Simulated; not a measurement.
The numbers below are computed, except where a source is named.
Species: Ce. Configuration: [Xe] 4f1 5d0.75 6s2 6p0.25 (fractional occupations, a model configuration). Level of theory: scalar-relativistic Kohn-Sham, r2SCAN, spin-polarised, spherical densities, finite nucleus; open shells are filled with parallel spins first (spin-orbit coupling, left out, can overturn this in heavy ions); meta-GGA in the generalised Kohn-Sham scheme; Fermi nuclear charge, rms radius 4.8771 fm (a radial shooting solver on a logarithmic mesh with Libxc functionals).

X-ray form factor f0, the Fourier transform of the density (f0(0) = 58):

sin(theta)/lambda (1/angstrom)  f0 (electrons)
0.05                                    56.373
0.1                                     52.999
0.15                                    49.530
0.2                                     46.225
0.25                                    43.063
0.3                                     40.124
0.4                                     35.131
0.5                                     31.137
0.6                                     27.779
0.8                                     22.463
1                                       18.865
1.25                                    15.969
1.5                                     13.745
2                                        9.837

Timing: the run behind this needed 0.38 s of wall time on one thread (processor not recorded).
